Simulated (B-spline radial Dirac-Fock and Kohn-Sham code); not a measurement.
**X-ray emission lines of Th²⁶⁺**

System: Th²⁶⁺, [Kr] 4d10 4f14 5s2 5p2.

Input of the calculation (task.json; shells as n, l, electrons):

```json
{"items": [{
  "Z": 90,
  "q": 26,
  "cfg": [[1, 0, 2], [2, 0, 2], [2, 1, 6], [3, 0, 2], [3, 1, 6], [3, 2, 10], [4, 0, 2], [4, 1, 6], [4, 2, 10], [4, 3, 14], [5, 0, 2], [5, 1, 2]],
  "A": 232,
  "rrms": 5.7848,
  "do": ["binding"]
}]}
```

Command: `python xray_run.py task.json out`

Model: ΔSCF Dirac-Fock with Breit, self-energy and vacuum polarisation, finite nucleus, configuration average. Program: a radial B-spline solver. A line energy is the difference of two single-hole energies; the list is a selection of electric-dipole transitions between resolved j subshells. Correlation and solid-state effects are left out.

```csv
line,energy (eV),wavelength (Å)
K-N3,108728.0,0.11403
K-N2,108520.5,0.11425
K-M3,105621.6,0.11739
K-M2,104835.0,0.11827
K-L3,93354.1,0.13281
K-L2,89959.2,0.13782
L1-N3,19551.6,0.63414
L1-N2,19344.2,0.64094
L2-N4,19023.5,0.65174
L2-N1,18401.9,0.67376
L1-M3,16445.3,0.75392
L2-M4,16219.4,0.76442
L3-O1,16120.9,0.76909
L3-N5,15667.3,0.79136
L1-M2,15658.6,0.79179
L3-N4,15628.5,0.79332
L3-N1,15007.0,0.82618
L2-M1,14523.2,0.85370
L3-M5,12983.8,0.95491
L3-M4,12824.4,0.96678
```
